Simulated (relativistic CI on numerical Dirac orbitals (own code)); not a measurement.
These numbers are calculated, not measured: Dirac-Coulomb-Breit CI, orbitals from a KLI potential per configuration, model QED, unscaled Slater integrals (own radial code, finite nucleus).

CI space (outside the closed core [Ar] 3d10): 4s²4p⁶4d², 4s²4p⁶4d4f, 4s²4p⁵4d³, 4s²4p⁵4d²4f, 4s4p⁶4d³, 4s4p⁶4d²4f, 4s²4p⁶4f5s, 4s²4p⁶4d5s, 4s²4p⁶4d5p, 4s²4p⁵4d²5s, 4s²4p⁶4d5d, 4s²4p⁶4d5f, 4s²4p⁶5s5p, 4s²4p⁶4d5g, 4s²4p⁶4d6s, 4s4p⁶4d²5s, 4s²4p⁶4f², 4s²4p⁵4f³, 4s4p⁶4f³, 4p⁶4d⁴, 4p⁵4d⁵, 4p⁵4d⁴4f, 4s²4p⁶4f5p, 4s²4p⁵4f²5p, 4s4p⁶4f²5p, 4s²4p⁶5s², 4s²4p⁵4f5s², 4s4p⁶4f5s², 4s²4p⁶5p², 4s²4p⁵4f5p², 4s4p⁶4f5p², 4s4p⁶4d5s², 4s4p⁵4d4f5s², 4p⁶4d4f5s². Double excitations out of closed p, d and f shells are left out; levels of such configurations are missing from the list, as are those of other unlisted configurations, and high levels can miss mixing partners. These lack a partner that the ground configuration has and come out too high: 4s²4p⁵4d²5s, 4s4p⁶4d²5s.

At this charge energies of transitions that change n are usually good to better than 1 %, and those within a shell (Δn = 0) to a few per cent.

Outline of the computed level scheme of Rg LXXIV. Lowest level of each configuration: 4s²4p⁶4d² ³F2 at 0.000 eV; 4s²4p⁵4d³ ³D°2 at 307.409 eV; 4s²4p⁶4d4f ³H°4 at 505.813 eV.

Some strong electric-dipole decays among the lowest 45 levels: 4s²4p⁶4d4f ³G°3 → 4s²4p⁶4d² ³F2 (1.1e+13 s⁻¹); 4s²4p⁶4d4f ³D°1 → 4s²4p⁶4d² ³P0 (7.9e+12 s⁻¹); 4s²4p⁶4d4f ³F°2 → 4s²4p⁶4d² ³F2 (6.6e+12 s⁻¹); 4s²4p⁵4d³ ³D°1 → 4s²4p⁶4d² ³F2 (4.4e+12 s⁻¹); 4s²4p⁶4d4f ³D°1 → 4s²4p⁶4d² ³F2 (1.1e+12 s⁻¹); 4s²4p⁵4d³ ³F°2 → 4s²4p⁶4d² ³F2 (7.9e+11 s⁻¹); 4s²4p⁵4d³ ³G°3 → 4s²4p⁶4d² ³F2 (7.4e+11 s⁻¹); 4s²4p⁵4d³ ³D°1 → 4s²4p⁶4d² ³P0 (6.0e+11 s⁻¹).

LS names give the leading component of a level, which can be under half, so a name can repeat, a term be missing and a line seem to break the LS rules.

The calculation behind this took 6.9 s of wall time on one thread of Arm Neoverse V1. The host was shared, so the time is rough.
